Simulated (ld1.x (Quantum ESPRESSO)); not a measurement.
## u(r) = r·R(r): atom against pseudo-atom (fermium)

Columns: radius, all-electron u(r) and pseudo u(r) of the 6d shell (level -1.62 eV) of fermium in the configuration [Xe] 4f14 5d10 5f11 6s2 6p6 6d1 7s2 7p0; PBEsol, scalar-relativistic, TM semilocal scheme, ld1.x (Quantum ESPRESSO) 7.5.

```tsv
r (bohr)	all-electron	pseudo
0.198	-0.1317	-0.0023
0.395	0.0609	-0.0173
0.593	0.2423	-0.0547
0.790	0.1220	-0.1175
0.988	-0.0907	-0.2027
1.185	-0.2785	-0.2999
1.383	-0.4149	-0.3971
1.580	-0.5024	-0.4812
1.778	-0.5529	-0.5441
1.975	-0.5768	-0.5822
2.173	-0.5827	-0.5972
2.370	-0.5768	-0.5939
2.568	-0.5634	-0.5782
2.765	-0.5456	-0.5559
2.963	-0.5249	-0.5307
3.160	-0.5027	-0.5052
3.358	-0.4796	-0.4803
3.555	-0.4562	-0.4563
3.753	-0.4327	-0.4327
3.950	-0.4094	-0.4094
4.148	-0.3865	-0.3865
4.345	-0.3642	-0.3642
4.542	-0.3425	-0.3425
4.740	-0.3215	-0.3215
4.938	-0.3013	-0.3013
5.135	-0.2821	-0.2821
```

Q: How many radial nodes do the two functions have?

A: The all-electron 6d function has n − l − 1 = 3 (the table is too coarse to show those close to the nucleus); the pseudo-wave has 0, since the states of the same l below it are removed with the core.

Q: At about which radius was the pseudo-wave matched?

A: 3.95 bohr. The columns agree to 0.0005 from 3.56 bohr on; several derivatives are matched, so the curves merge somewhat inside the radius.

Q: Where does each function peak?

A: Outermost all-electron maximum near 2.17 bohr, pseudo maximum near 2.17 bohr (to the table’s step).

Q: Is the pseudo-wave norm-conserving?

A: Yes: the TM semilocal scheme keeps the norm inside the radius equal to the all-electron one, which fixes the energy derivative of the logarithmic derivative at the level.

The run behind this needed 11 s on one thread (processor not recorded).
